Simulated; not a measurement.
Relaxation path of HfI4 (start shape: seesaw). Method: PBE-D3(BJ)/def2-TZVP with def2 ECPs, restricted.

```xyz
5

Hf    -0.3279    -0.5680     0.0000
I     -0.3279    -0.5680     3.2795
I     -0.3279    -0.5680    -3.2795
I      2.9515    -0.5680     0.0000
I     -1.9677     2.2721     0.0000
```
Charge 0, spin multiplicity 1.

Energy above the end point at the optimiser's evaluations (trial steps that it rejected included):

(evaluation, kcal/mol): (1, 117.96); (2, 69.88); (3, 33.06); (4, 21.87); (5, 14.17); (6, 8.04); (7, 3.33); (8, 0.62); (9, 0.00)

Distances along the way (Å):

| evaluation | Hf1–I2 | Hf1–I3 | Hf1–I5 |
|---|---|---|---|
| 1 | 3.28 | 3.28 | 3.28 |
| 2 | 3.09 | 3.09 | 3.04 |
| 4 | 2.76 | 2.76 | 2.68 |
| 5 | 2.74 | 2.74 | 2.68 |
| 7 | 2.71 | 2.71 | 2.69 |
| 9 | 2.69 | 2.69 | 2.69 |

Outcome: the intended bonds are there, in a shape that is tetrahedral; minimum (Td). Spin–orbit coupling is left out, which matters for heavy atoms.
